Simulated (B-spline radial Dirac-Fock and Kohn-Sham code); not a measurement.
**Core and valence levels of Mt⁷⁺**

System: Mt⁷⁺, [Rn] 5f14 6d2 (predicted ground configuration); nuclear rms radius 6.0196 fm (A = 277).

Level of theory: ΔSCF Dirac-Fock with Breit, self-energy and vacuum polarisation, finite nucleus, configuration average; a radial B-spline solver. Electron correlation is not included. Energies are counted from the vacuum level.

All terms are in eV, carry their sign (relaxation lowers the binding energy) and add up to the binding energy; ⟨r⟩ is the mean radius of the orbital in the initial state.

```
subshell  −ε (Koopmans)  relaxation    Gaunt  retardation      QED  binding energy  ⟨r⟩ (bohr)
       K       178898.2     -123.85  -983.55        95.18  -477.05        177409.0       0.010
      L1        36162.8      -72.76  -133.56        11.32   -89.15         35878.6       0.042
      L2        35112.9      -80.46  -220.62        16.64   -16.42         34812.1       0.033
      L3        25810.5      -69.35  -123.05        32.56   -13.22         25637.4       0.046
      M1         9781.0      -41.75   -28.89         2.70   -20.31          9692.7       0.112
      M2         9286.4      -43.99   -46.27         2.67    -4.33          9194.5       0.104
      M3         7035.2      -37.94   -25.15         7.02    -3.90          6975.2       0.127
      M4         6277.2      -42.43   -19.78         2.11     1.16          6218.2       0.108
      M5         5881.4      -40.67   -14.07         2.28     0.29          5829.3       0.115
      N1         2864.7      -20.42    -7.43         0.70    -5.71          2831.9       0.241
      N2         2626.4      -20.88   -11.90         0.63    -1.08          2593.2       0.237
      N3         1986.2      -17.68    -5.77         1.82    -1.02          1963.6       0.278
      N4         1616.6      -18.37    -3.75         0.33     0.36               ?       0.270
      N5         1509.6      -17.54    -2.30         0.39     0.13          1490.3       0.281
      N6         1024.4      -19.11    -0.48        -0.12     0.41          1005.1       0.261
      N7          993.7      -18.66     0.19        -0.11     0.30           975.4       0.266
      O1          806.6       -8.33    -1.91         0.17    -1.62           794.9       0.482
      O2          700.6       -8.10    -3.01         0.13    -0.26           689.3       0.492
      O3          523.5       -6.25    -1.28         0.46    -0.25           516.2       0.574
      O4          367.3       -5.64    -0.62         0.05     0.11           361.2       0.613
      O5          341.2       -5.19    -0.28         0.06     0.06           335.8       0.638
      O6          156.2       -3.88     0.16        -0.05     0.09           152.6       0.756
      O7          151.1       -3.67     0.27        -0.05     0.07           147.7       0.774
      P1          217.9       -1.63    -0.41         0.03    -0.39           215.5       1.000
      P2          178.2       -1.46    -0.61         0.01    -0.05           176.1       1.063
      P3          139.5       -0.85    -0.22         0.09    -0.04           138.5       1.262
    P4,5          92.37       -0.40    -0.03         0.00     0.02           91.97       1.587
```

Question: Which binding energy belongs in the row of N4?

Answer: 1595.1 eV, the sum of the terms in that row (to rounding).

For the deepest level, K (1s), the Breit terms make up -0.501 % of the binding energy, QED -0.269 % and orbital relaxation -0.070 %.

Going to the tabulated ground configuration of the next ion removes an electron from P4,5 (6d), computed at 91.97 eV. NIST lists 94 ± 2.1 eV as the ionisation energy of this species (theoretical), +2.03 eV from the computed value, within the stated uncertainty.
